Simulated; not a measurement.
`C=C[SiH]([SiH3])Cl` + HBr → `C=C[SiH](Cl)Br` + SiH₄ at 600 K and 1 bar (cleavage of the Si–Si bond).

Gas-phase electronic energies from the program, PBE0-D4/def2-TZVP geometries. CCSD(T)/CBS adds triple-zeta CCSD(T) − MP2 to the extrapolated MP2 energy (def2 sets, frozen cores). This one scheme is used for every species. For Br outer-core shells are correlated without core-valence functions, which leaves a few kJ/mol of doubt a bond. Scalar relativity is left out up to krypton. Each species was taken in one conformer, which may not be the lowest.

| species | CCSD(T)/CBS energy (Eh) | H − E (kJ/mol) | S (J/(mol·K)) |
| --- | --- | --- | --- |
| `C=C[SiH]([SiH3])Cl` | -1118.27749 | 277.9 | 492.7 |
| HBr | -2573.91920 | 33.5 | 219.1 |
| `C=C[SiH](Cl)Br` | -3400.77233 | 201.6 | 448.9 |
| SiH₄ | -291.46306 | 108.7 | 242.3 |

H − E and S are ideal-gas, rigid-rotor, harmonic terms from PBE0-D4/def2-TZVP, for one conformer and one mirror image of each species. 1 Eh = 2625.50 kJ/mol, R = 8.31446 J/(mol·K).

By hand: ΔE, ΔH, ΔS and ΔG.

ΔE = (-3400.77233) + (-291.46306) − (-1118.27749) − (-2573.91920) = -0.03870 Eh = -101.6 kJ/mol. Δ(H − E) = 201.6 + 108.7 − 277.9 − 33.5 = -1.1, so ΔH = -102.7 kJ/mol. ΔS = 448.9 + 242.3 − 492.7 − 219.1 = -20.6 J/(mol·K). ΔG = -102.7 − 600 × (-20.6)/1000 = -90.3 kJ/mol.

By hand: the equilibrium constant, and the temperature at which ΔG would vanish if ΔH and ΔS stayed fixed.

log₁₀ K = −ΔG/(RT ln 10) = 7.9. ΔG = 0 at ΔH/ΔS = 4985 K, far beyond where these terms or the molecules hold.

ΔH outweighs TΔS. A doubt of 5 kJ/mol in ΔE shifts log₁₀ K by 0.4 here. Other conformers and mirror images would add mixing entropy, several J/(mol·K) or more a flexible species. These are equilibria of isolated gas molecules and say nothing of rates. Largest T1 diagnostic: 0.012 (customary marks: 0.02 for closed shells, 0.045 for open ones).

Wall-clock times of runs on species here (2 to 12 atoms): PBE0-D4/def2-TZVP relaxation (4 runs), 2 to 37 s each; PBE0-D4/def2-TZVP vibrational analysis (4 runs), 3.5 s to 2.5 min each. They ran on 2 to 4 threads of various AMD EPYC, Arm Neoverse and Intel Xeon processors (where recorded). Some hosts were shared, so the times are rough. The program was a development build.
